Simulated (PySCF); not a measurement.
# A geometry optimisation of CAl2O2 with PBE0-D3(BJ)/def2-SVP

The starting geometry of this gas-phase singlet was optimised with GFN2-xTB.

```xyz
5

C    -2.0344   -2.6267    1.8125
Al   -3.0166   -3.5058   -0.8488
Al   -0.3878   -2.9492    0.3927
O    -3.0364   -2.8760    1.2237
O    -1.3273   -3.4123   -0.9110
```

Task: Where would you expect an optimisation with PBE0-D3(BJ)/def2-SVP to take it?

Result: It falls apart into Al2O + CO. Distances that change by over a tenth: Al2–O4 (2.17 → 3.94 Å). Contacts that open: C1–Al3 (2.20 → 3.49 Å).

The energy falls by 1.39 eV over 30 steps:

```csv
step,E − E(last) (eV)
1,1.395
4,0.282
7,0.027
11,0.017
14,0.015
17,0.068
20,0.005
24,0.000
27,0.000
30,0.000
```

Final geometry (Å):

```yaml
atoms:
  - { symbol: C, position_ang: [-2.1483, -2.5820, 2.3002] }
  - { symbol: Al, position_ang: [-2.7754, -3.7359, -1.5600] }
  - { symbol: Al, position_ang: [0.2969, -3.1026, -0.1362] }
  - { symbol: O, position_ang: [-3.2666, -2.6953, 2.2036] }
  - { symbol: O, position_ang: [-1.2703, -3.4036, -0.7936] }
```

No frequencies were run, so the end isn't proven a minimum. Run with PySCF 2.14.0, 98 s on 2 threads of Arm Neoverse V2, with other jobs on the host.
